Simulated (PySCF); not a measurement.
As (SMILES [As+]), charge +1, triplet.

PySCF was given this input:
```python
from pyscf import gto, scf, dft

mol = gto.Mole()
mol.atom = '''
    As    0.000000    0.000000    0.000000
'''
mol.basis = 'cc-pvtz'
mol.charge = 1
mol.spin = 2
mol.verbose = 5
mol.build()

mf = dft.UKS(mol)
mf.xc = 'camb3lyp'
mf.kernel()
```

Estimate the HOMO energy that CAMB3LYP/cc-pVTZ (PySCF) returns for this input.

-16.55 eV

Predict the <S^2> from CAMB3LYP/cc-pVTZ.

2.002

These values belong to the state on which the SCF converged, which isn't shown to be the lowest.
